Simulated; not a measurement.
The numbers below are computed, except where a source is named.
Question: All-electron atom: the thorium ion Th12+ in [Xe] 4f14 5d10. Level of theory: Dirac Kohn-Sham, PBE, spin-unpolarised, spherical densities, finite nucleus; Fermi nuclear charge, rms radius 5.7848 fm (a radial shooting solver on a logarithmic mesh with Libxc functionals). Some entries of the table are withheld. Estimate them.

orbital  occ.  eigenvalue (hartree)  <1/r> (bohr^-1)  <r^2> (bohr^2)
1s1/2       2             -4036.537            117.8       0.0002787
2s1/2       2             -752.9350            29.66        0.004120
2p1/2       2             -726.4158            29.63        0.002849
2p3/2       4             -600.2588            22.22        0.004017
3s1/2       2             -193.3943            10.82         0.02664
3p1/2       2             -181.1952              (1)         0.02396
3p3/2       4             -152.2986              (2)         0.03012
3d3/2       4             -132.5735            8.679             (3)
3d5/2       6             -126.6417            8.275             (4)
4s1/2       2             -53.28951            4.634          0.1242
4p1/2       2                   (5)            4.527          0.1242
4p3/2       4                   (6)            3.854          0.1522
4d3/2       4             -31.49118            3.671          0.1526
4d5/2       6             -30.11025            3.530          0.1617
4f5/2       6             -18.49813            3.254          0.1579
4f7/2       8             -18.14527            3.201          0.1625
5s1/2       2             -16.47339            2.048          0.5383
5p1/2       2             -14.36513            1.941          0.5854
5p3/2       4             -12.61911            1.701          0.7105
5d3/2       4              -9.47342            1.500          0.8802
5d5/2       6              -9.20284            1.453          0.9269
6s1/2       0              -7.09775           0.9921           2.068
6p1/2       0              -6.33950           0.9284           2.340
6p3/2       0              -5.85460           0.8466           2.720

Answer: 
(1) 3p1/2 <1/r> (bohr^-1): 10.73
(2) 3p3/2 <1/r> (bohr^-1): 8.777
(3) 3d3/2 <r^2> (bohr^2): 0.02267
(4) 3d5/2 <r^2> (bohr^2): 0.02431
(5) 4p1/2 eigenvalue (hartree): -47.80148
(6) 4p3/2 eigenvalue (hartree): -40.34575

The calculation behind this needed 0.25 s (wall time) on one thread (processor not recorded).
